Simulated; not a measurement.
PBE against FCI for CH3 (charge +1). Each level is taken at its own relaxed geometries (where no basis is named, cc-pVDZ; correlated levels with the program's default frozen cores; DFT functionals carry a dispersion term only where D3 is named).

The structure compared is the lowest at FCI among those that both levels reach and that pass the checks made (modes over 15 cm⁻¹, clear bonding, no singlet with degenerate open orbitals and, where defined, T1 under 0.022 for singlets or 0.03 for open shells and <S²> within 0.1 of the pure value). Its geometry at FCI:

```xyz
4

C      0.0000     0.0000     0.0000
H      1.0862    -0.2022    -0.0326
H     -0.7180    -0.8400     0.0270
H     -0.3683     1.0422     0.0056
```
Charge +1, spin multiplicity 1.

```tsv
quantity	HF	PBE	r2SCAN	MP2	CCSD(T)	FCI	PBE − FCI
mean C–H bond of the singlet (Å)	1.089	1.113	1.103	1.101	1.105	1.105	+0.007
highest mode of the singlet (cm⁻¹)	3429	3160	3256	3333	3278	3275	-114
harmonic zero-point energy of the singlet (kcal/mol)	20.82	19.00	19.58	20.13	19.83	19.81	-0.81
```

Singlets are restricted at MP2, CCSD(T), FCI. Singlets are unrestricted at HF, PBE, r2SCAN. FCI started from a stationary point reached with frozen-core CCSD(T)/cc-pVDZ. Only some starts were tried; other isomers or loose complexes may lie lower. Multiplicity 3 is left out (borderline bonding at FCI). Modes are matched by rank, not by symmetry. 

Full CI is exact within this basis and frozen core, and small bases are far from the limit. Differences are taken before rounding.
FCI: Full CI is exact only within this basis and frozen core, and gives the lowest state of the symmetry of its starting determinant.
Bonds are judged by distance (1.2 times the sum of covalent radii, 1.32 for bridging hydrogen, 1.5 where pieces are held stiffly; atoms across a flat four-ring of two O, N, S or halogen bridges, and doubly bridged s-block atoms, are not joined).
